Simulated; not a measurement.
Input (B2GP-PLYP/def2-TZVPD):

Input:
```yaml
crystal:
  periodic: [false, false, false]
  atoms:
    - {symbol: F, position_ang: [-0.04514898, 1.56520838, 0.01877883]}
    - {symbol: C, position_ang: [-0.00856108, 0.29679236, 0.00356081]}
    - {symbol: Cl, position_ang: [1.45882399, -0.42502430, -0.00382508]}
    - {symbol: Cl, position_ang: [-1.43190004, -0.50836567, -0.00737341]}
basis:
  gaussian:
    orbitals: def2-TZVPD
hamiltonian:
  xc: {name: B2GP-PLYP}
total_charge: 1
magnetization: {spin_polarized: false}
correlation: {electrons: outside_noble_gas}
```

End of the output:

```
WARN dft: RAYON_NUM_THREADS=1 ignored (pool sized by the plan → 1); use --threads N
Functional definition: B2GP-PLYP
integrals: 0.22 GiB planned
1045 factors; integrals over basis functions are off by at most 7.5e-4 eV
mean field: 0.71 GiB planned
mean field evaluation 1: about -28767.5358 eV, gradient 4.2e1 eV
mean field evaluation 2: about -28767.7266 eV, gradient 4.2e1 eV
mean field evaluation 4: about -28770.2605 eV, gradient 3.1e0 eV
mean field evaluation 8: about -28770.2911 eV, gradient 1.2e-1 eV
mean field evaluation 16: about -28770.2912 eV, gradient 2.5e-5 eV
mean field -28770.29115392 eV, -1057.2886987026 hartree, gradient 1.1e-6 eV, S^2 0.000000; 0 other end points of the search recorded, 0 dependent functions left out
12 core orbitals not correlated
reference -28770.29126238 eV, -1057.2887026886 hartree; 12, 12 occupied and 145, 145 virtual orbitals, 1045 factors
second order -24.03558689 eV of doubles, -0.00000000 eV of singles
Total energy: -28778.94407366 eV, -1057.6066876380 hartree
```
